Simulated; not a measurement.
Results at the PBE0-D4/def2-TZVP geometry: LUMO energy (ωB97M-V/def2-TZVPP) 1.33 eV; zero-point energy (PBE0-D4/def2-TZVP) 305.7 kJ/mol; HOMO energy (PBE0/def2-TZVPP) -7.29 eV.

**Question.** Which molecule gave them?
A. `Cc1ccccn1`
B. `N#CC1C=CCC1`
C. `N#Cc1ccccn1`
D. `c1cnccn1`

**Answer.** A. The others give `c1cnccn1`: 0.63, 202.8, -7.30; `N#CC1C=CCC1`: 1.91, 305.0, -7.73; `N#Cc1ccccn1`: 0.09, 230.2, -8.19.

Wall times of runs on species here: PBE0-D4/def2-TZVP vibrational analysis (4 runs), 1.7 to 2.7 min each. They ran on 2 to 4 threads of AMD EPYC 7R13 (where recorded), plus one NVIDIA H100 GPU for 3 of the runs. Some shared hosts and GPUs; development build.
